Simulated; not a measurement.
Ce+, 57 electrons, occupied as [Kr] 4d10 4f1 5s1 5p6 5d2 6d1 (not the ground configuration). Calculated with a radial shooting solver on a logarithmic mesh with Libxc functionals: Dirac Kohn-Sham, LDA (Slater exchange, Perdew-Wang correlation), spin-unpolarised, spherical densities, finite nucleus; open shells fill j = l - 1/2 first; Fermi nuclear charge, rms radius 4.8771 fm.

X-ray form factor f0, the Fourier transform of the density (f0(0) = 57):

sin(theta)/lambda (1/angstrom)  f0 (electrons)
0.05                                    55.412
0.1                                     52.681
0.15                                    49.558
0.2                                     46.164
0.25                                    42.916
0.3                                     39.999
0.4                                     35.150
0.5                                     31.214
0.6                                     27.837
0.8                                     22.470
1                                       18.874
1.25                                    15.987
1.5                                     13.762
2                                        9.862

The run behind this took 0.24 s of wall time on one thread of Arm Neoverse N1. The host was shared with other jobs, which can slow a run.
